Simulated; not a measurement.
Q: Excited configurations of the actinium ion Ac+: one electron is placed in a higher orbital outside [Rn] 7s1. The ground configuration is [Rn] 7s2. Method: scalar-relativistic Kohn-Sham, PBEsol, spin-polarised, spherical densities, finite nucleus; open shells are filled with parallel spins first (spin-orbit coupling, left out, can overturn this in heavy ions); Fermi nuclear charge, rms radius 5.6697 fm; computed with a radial shooting solver on a logarithmic mesh with Libxc functionals. Excitation = E - E(ground); binding = E(ion) - E, where the ion is the core of charge +2; n* = 2/sqrt(2 binding) in atomic units, and the quantum defect is n - n*.

| outer orbital | excitation (eV) | binding (eV) | n* | quantum defect | eigenvalue (eV) | <r> (bohr) |
|---|---|---|---|---|---|---|
| 5f | 3.109 | 8.634 | 2.511 | 2.489 | -4.082 | 2.270 |
| 6f | 8.044 | 3.700 | 3.835 | 2.165 | -2.610 | 8.129 |
| 7p | 3.214 | 8.530 | 2.526 | 4.474 | -6.557 | 4.900 |
| 7d | 6.984 | 4.760 | 3.381 | 3.619 | -3.626 | 7.585 |
| 7f | 9.231 | 2.512 | 4.654 | 2.346 | -1.904 | 14.24 |

Estimate the row for 6d.

A: excitation (eV) 0.546; binding (eV) 11.197; n* 2.205; quantum defect 3.795; eigenvalue (eV) -7.907; <r> (bohr) 3.182. The Delta-SCF ionisation energy is 11.744 eV (NIST Atomic Spectra Database: 11.75 eV, semi-empirical). Self-interaction in the functional shifts the binding energies and quantum defects, so they are the method's values and not measured ones.

Time and hardware: 8 timed runs behind this took 0.41 to 0.49 s of wall time each (median 0.43 s), on one thread (processor not recorded).
